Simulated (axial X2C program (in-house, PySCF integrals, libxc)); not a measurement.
## Ω levels of RgF⁻ from open-shell CI on d9 s2 p(π)0

Computed with an in-house all-electron X2C program for linear molecules (integrals from PySCF): two-component X2C with atomic mean-field Coulomb and Gaunt terms, basis Rg dyall-v3z, F dyall-av3z (cores contracted in-house). Orbitals come from Hartree–Fock averaged over the configuration Rg d9 s2 p(π)0; CI then distributes these electrons over the d, s, p(π) shells of Rg.

R = 2.416 Å (near the minimum of the configuration average).

Active spinors (ω > 0):

```csv
shell,ω,ε (eV),character
d,3/2,-7.11,100% Rg d
d,1/2,-6.06,"83% Rg d, 10% Rg s, 4% F p"
d,5/2,-4.37,100% Rg d
d,3/2,-4.11,98% Rg d
d,1/2,-3.48,"88% Rg d, 5% Rg p"
p(π),1/2,7.46,"90% Rg p, 4% F p"
p(π),3/2,7.86,94% Rg p
```

Filled shells are left out: they mix freely with the closed shells.

Lowest levels of this model:

| Ω | energy (cm⁻¹) | g∥ | configuration |
| --- | --- | --- | --- |
| 1/2 | 0 | 1.43 | 98% d9 s2 |
| 3/2 | 3419 | 3.69 | 98% d9 s2 |
| 5/2 | 6033 | 6.01 | 98% d9 s2 |
| 1/2 | 19673 | 0.66 | 97% d9 s2 |
| 5/2 | 23949 | 6.83 | 99% d8 s2 p(π)1 |
| 3/2 | 24053 | 4.07 | 92% d8 s2 p(π)1 + 8% d9 s2 |
| 3/2 | 24687 | 2.39 | 89% d9 s2 + 10% d8 s2 p(π)1 |
| 1/2 | 25090 | 1.33 | 99% d8 s2 p(π)1 |

g∥ is the magnitude of 2⟨Lz + ge Sz⟩ for the +Ω component.

Problem. From Ω and g∥ of the lowest level, whose 2⟨Lz + ge Sz⟩ is positive, find ⟨Sz⟩ and ⟨Lz⟩ (ge = 2.0023).

Solution. Ω = ⟨Lz⟩ + ⟨Sz⟩ = 1/2 and ⟨Lz⟩ + ge⟨Sz⟩ = 0.715, so ⟨Sz⟩ = 0.21 and ⟨Lz⟩ = 0.29.

Occupations of the active spinors in the lowest level by ω, shell by shell in order of energy: -5/2: 1.00; -3/2: 1.00 1.00 0.01; -1/2: 0.99 0.01 0.99 0.01; 1/2: 1.00 1.00 0.99 0.01; 3/2: 1.00 1.00 0.01; 5/2: 1.00. The leading determinant has weight 0.97 among 649.

This point took 5.8 s on 1 thread of Arm Neoverse N1, with other jobs on the host.

Dynamic correlation is missing, so gaps between terms are too wide and other configurations may lie lower; the lowest level listed is that of this model, not necessarily the ground state. For d shells the ligand-field splittings (σ, π, δ) and their order can be off by a thousand cm⁻¹ or more. At most 4 roots were kept for each Ω > 0 (twice that for Ω = 0) within 3.2 eV of the lowest, so higher up levels can be missing between those listed; levels with Ω > 0 are doubly degenerate and listed once, Ω = 0 levels singly. Some active spinors are only partly of the character that their shell is named for, so the shell names and counts are nominal. States that fill the shells left empty in the average are placed too high. For an anion, levels above electron detachment are held by the basis set.
